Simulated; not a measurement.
Reactions of C2H7FSSi, SMILES `FC[SiH2]CS`.

Gas-phase electronic energies from the program, PBE0-D4/def2-TZVP geometries. CCSD(T)/CBS is the MP2 limit (def2-TZVPP, def2-QZVPP) plus CCSD(T) − MP2 in def2-TZVPP, frozen cores. This one scheme is used for every species. DFT in def2-TZVPP. For Br outer-core shells are correlated without core-valence functions, which leaves a few kJ/mol of doubt a bond. Scalar relativity is left out up to krypton. Each species was taken in one conformer, which may not be the lowest.

| reaction | ωB97M-V (eV) | CCSD/CBS(def2) (eV) | MP2/CBS(def2) (eV) | CCSD(T)/CBS(def2) (eV) |
| --- | --- | --- | --- | --- |
| `FC[SiH2]CS` + BH₃ → `B[SiH2]CS` + `CF` | 0.10 | 0.02 | 0.09 | 0.03 |
| `FC[SiH2]CS` + `NC=O` → `O=CNCF` + `[SiH3]CS` | 0.18 | 0.17 | 0.19 | 0.17 |
| `FC[SiH2]CS` + `O[SiH2]S` → `SCO[SiH2]S` + `FC[SiH3]` | 0.85 | 0.88 | 0.94 | 0.87 |
| `FC[SiH2]CS` + `C=C(S)OC` → `CO[SiH2]CS` + `C=C(S)CF` | -1.36 | -1.47 | -1.48 | -1.43 |
| `FC[SiH2]CS` + `C[SiH](N)S` → `FC[SiH2]S` + `C[SiH](N)CS` | 0.03 | 0.05 | 0.04 | 0.04 |
| `FC[SiH2]CS` + `[SiH3]N[SiH2]Cl` → `[SiH3][SiH2]CS` + `FCN[SiH2]Cl` | 0.80 | 0.79 | 0.86 | 0.78 |
| `FC[SiH2]CS` + NH₃ → `N[SiH2]CF` + CH₃SH | -0.50 | -0.52 | -0.48 | -0.48 |
| `FC[SiH2]CS` + `N=C(O)CBr` → `FC[SiH2]CBr` + `N=C(O)CS` | -0.05 | -0.05 | -0.04 | -0.05 |
| `FC[SiH2]CS` + `[NH2][AlH2]` → `[AlH2][NH]CS` + `FC[SiH3]` | 0.75 | 0.75 | 0.79 | 0.75 |
| `FC[SiH2]CS` + `F[C@@H]1O[C@H]1F` → `[SiH3]CS` + `FC[C@@]1(F)O[C@H]1F` | 0.02 | 0.01 | 0.03 | 0.02 |

Largest T1 diagnostic: 0.016, for `NC=O`.

Wall times of runs on species here (4 to 14 atoms): PBE0-D4/def2-TZVPP single point (29 runs), 0.3 to 8.1 s each; PBE0-D4/def2-TZVP vibrational analysis (19 runs), 3.5 s to 6.1 min each. They ran on 2 to 4 threads of various AMD EPYC, Arm Neoverse and Intel Xeon processors (where recorded). Some hosts were shared, and the program was a development build.
